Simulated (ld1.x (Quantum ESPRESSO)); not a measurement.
## At (Z = 85) TM: all-electron and pseudo phase curves

- Element: astatine (At)
- Generator: ld1.x (Quantum ESPRESSO) 7.5
- Type: norm-conserving Troullier–Martins (Kleinman–Bylander form)
- Functional: PBE
- Relativity: fully relativistic
- Frozen core: [Xe] 4f14 5d10
- Valence charge: 7
- Reference configuration: 6s2 6p5
- Partial waves: 6p (bound): rc 2.40 bohr; 6d channel at -0.05 Ry: rc 2.55 bohr; 6s (bound): rc 1.35 bohr
- Local potential: the s channel
- Core correction: a·sin(br)/r model core, default radius (core density twice the valence density)

Open shells are filled in proportion to 2j + 1 (rel_dist='average').

The phase is arctan(r·u′/u) with u = r·R(r), unwrapped; energies in Ry, scanned from -3 to 5 Ry. A pole is an energy at which the radial function vanishes at the test radius. The pseudo phase is shifted by a multiple of π to meet the all-electron one at the reference energy, and phase errors are pseudo minus all-electron; the curves can meet again beyond the range given. Levels narrower than the energy grid can be missing from the lists of poles.

Problem. For each channel, where are the poles, and over which energies does the pseudopotential scatter like the atom?

Solution.

```
channel  radius (bohr)  reference energy (Ry)  poles, all-electron  poles, pseudo  unbroken range about the reference energy with phases within 0.05 rad  phase error 1 Ry above the reference energy (rad)
      s           2.76                  -1.41                -0.79    -0.81, 1.12                                                              below 0.1                                             -0.014
   p1/2           2.76                  -0.65                 0.40           0.40                                                              below 3.2                                             +0.000
   p3/2           2.76                  -0.43                 1.05           1.02                                                              below 3.2                                             -0.003
   d3/2           2.76                  -0.05                 3.29           2.55                                                            -2.8 to 0.6                                             -0.125
   d5/2           2.76                  -0.05          -2.74, 3.47           2.49                                                            -2.5 to 0.6                                             -0.191
```

Note: ghost state, extra bound levels that the all-electron valence spectrum of the same l lacks: p1/2 at -1824.1 eV. A true bound ghost makes a file unfit for plane-wave use.

Phases in the d3/2 channel:

```
E (Ry)  all-electron  pseudo
 -3.00         1.493   1.361
 -2.76         1.391   1.353
 -2.52         1.366   1.343
 -2.28         1.349   1.332
 -2.04         1.333   1.320
 -1.80         1.316   1.305
 -1.56         1.297   1.288
 -1.32         1.275   1.268
 -1.08         1.248   1.242
 -0.84         1.215   1.211
 -0.60         1.172   1.169
 -0.36         1.114   1.113
 -0.12         1.032   1.032
  0.12         0.905   0.905
  0.36         0.697   0.687
  0.60         0.335   0.289
  0.84        -0.204  -0.314
  1.08        -0.704  -0.830
  1.32        -1.014  -1.124
  1.56        -1.195  -1.290
  1.80        -1.307  -1.395
  2.04        -1.383  -1.467
  2.28        -1.437  -1.521
  2.52        -1.479  -1.565
  2.76        -1.513  -1.604
  3.00        -1.541  -1.640
  3.24        -1.566  -1.675
  3.48        -1.588  -1.712
  3.72        -1.608  -1.754
  3.96        -1.628  -1.803
  4.20        -1.648  -1.866
  4.44        -1.668  -1.953
  4.68        -1.689  -2.083
  4.92        -1.713  -2.301
```

Cost: the run behind this needed 2.1 s (wall time) on one thread (processor not recorded).
